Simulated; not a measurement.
Species: C+. Configuration: [He] 2s2 3p1 (not the ground configuration). Method: scalar-relativistic Kohn-Sham, SOGGA, spin-polarised, spherical densities, point nucleus; open shells are filled with parallel spins first; computed with a radial shooting solver on a logarithmic mesh with Libxc functionals.

Local quantities along the radius. ELF = 1/(1 + alpha^2) is the electron localisation function; alpha = (tau - tau_W)/tau_unif compares the Pauli kinetic energy density with that of the uniform gas (summed over spins); r v_xc is r times the local exchange-correlation potential of spin up (hartree bohr); -r V(r) is the screened charge that the Kohn-Sham potential of spin up presents (atomic units). tau is taken from the large components.

r (bohr),ELF,alpha,r v_xc,-r V(r)
0.00837,1.000,0.0001405,-0.05536,5.941
0.01064,1.000,0.0001463,-0.06613,5.921
0.01342,1.000,0.0001542,-0.07907,5.896
0.01706,1.000,0.0001657,-0.09561,5.864
0.02169,1.000,0.0001825,-0.1159,5.822
0.02735,1.000,0.0002068,-0.1398,5.771
0.03477,1.000,0.0002457,-0.1694,5.704
0.0442,1.000,0.0003093,-0.2045,5.619
0.05574,1.000,0.0004144,-0.2437,5.516
0.07085,1.000,0.0006139,-0.2893,5.385
0.09007,1.000,0.001015,-0.3388,5.227
0.1136,1.000,0.001858,-0.3880,5.047
0.1444,1.000,0.003995,-0.4360,4.834
0.1821,1.000,0.009744,-0.4740,4.606
0.2315,0.999,0.02935,-0.4963,4.353
0.2943,0.988,0.1093,-0.4916,4.083
0.3712,0.812,0.4811,-0.4581,3.805
0.4718,0.152,2.363,-0.4198,3.517
0.5998,0.032,5.486,-0.3306,3.166
0.7564,0.153,2.356,-0.4528,3.012
0.9616,0.859,0.4046,-0.5617,2.822
1.222,0.990,0.1018,-0.6352,2.612
1.542,0.977,0.1532,-0.6071,2.356
1.96,0.450,1.105,-0.5046,2.071
2.491,0.027,6.017,-0.3641,1.780
3.142,0.091,3.156,-0.5878,1.867
3.994,0.399,1.228,-0.6746,1.826
5.078,0.457,1.089,-0.6606,1.720
6.404,0.288,1.571,-0.4577,1.474
8.141,0.078,3.446,-0.4170,1.419
10.35,0.006,12.49,-0.2499,1.250
13.05,0.000,78.75,-0.1014,1.101

On this mesh the ELF has minima near r = 0.60, 2.5 bohr, which separate the shells, and maxima near 1.4 (0.99), 4.5 (0.47).

Timing: the run behind this took 0.08 s of wall time on one thread of AMD EPYC 7R43. The host was shared, so the time is rough.
